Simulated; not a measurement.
Reactions of CH$_{3}$ClMgS, SMILES `C[S][Mg][Cl]`.

Gas-phase electronic energies from the program, PBE0-D4/def2-TZVP geometries. CBS: MP2 limit from def2 TZ/QZ plus the TZ coupled-cluster correction, frozen cores. This one scheme is used for every species, atoms too. No spin–orbit coupling; open shells (•) take unrestricted orbitals. Spin–orbit coupling would lower the free atoms: a little for C, Cl, S. For Ge, Mg outer-core shells are correlated without core-valence functions, so the limit isn't a true one: a few kJ/mol of doubt a bond, and 10 to 20 or more in all where bonds break to atoms. Scalar relativity is left out up to krypton. One conformer a species, not always the lowest.

```
                                                           reaction  HF/CBS(def2) (kJ/mol)
                       `C[S][Mg][Cl]` + H–F → `[F][Mg][Cl]` + CH₃SH                    -73
`C[S][Mg][Cl]` + `C[S][Ge][NH2]` → `C[S][Mg][S]C` + `[NH2][Ge][Cl]`                     51
                       `C[S][Mg][Cl]` + NH₃ → `C[S][Mg][NH2]` + HCl                    163
                     `C[S][Mg][Cl]` + NH₃ → `[NH2][Mg][Cl]` + CH₃SH                     58
                `C[S][Mg][Cl]` → `[CH2]` (triplet) + `[SH][Mg][Cl]`                    256
                         `C[S][Mg][Cl]` + H–F → `C[S][Mg][F]` + HCl                     29
                  `C[S][Mg][Cl]` → C• + Cl• + 3 H• + Mg (atom) + S•                   1680
                        `C[S][Mg][Cl]` + H₂S → `C[S][Mg][SH]` + HCl                     81
                      `C[S][Mg][Cl]` + H₂O → `[OH][Mg][Cl]` + CH₃SH                    -11
                      `C[S][Mg][Cl]` + CH₃SH → `C[S][Mg][S]C` + HCl                    104
```

Problem. Give the CCSD(T)/CBS values in the same order. (An estimate is asked.)

Solution. Computed: -60, 53, 143, 56, 404, 24, 2251, 66, -4, 85 kJ/mol.

Largest T1 diagnostic: 0.014, for `C[S][Ge][NH2]`.

Wall-clock times of runs on species here (2 to 11 atoms): PBE0-D4/def2-TZVP relaxation (18 runs), 0.6 s to 1.9 min each on 2 to 4 threads, plus one NVIDIA H100 GPU for one of the runs; PBE0-D4/def2-TZVP vibrational analysis (16 runs), 0.8 s to 2.8 min each on 2 to 4 threads. They ran on various AMD EPYC, Arm Neoverse and Intel Xeon processors (where recorded). Some hosts and some GPUs were shared, so the times are rough. The program was a development build.
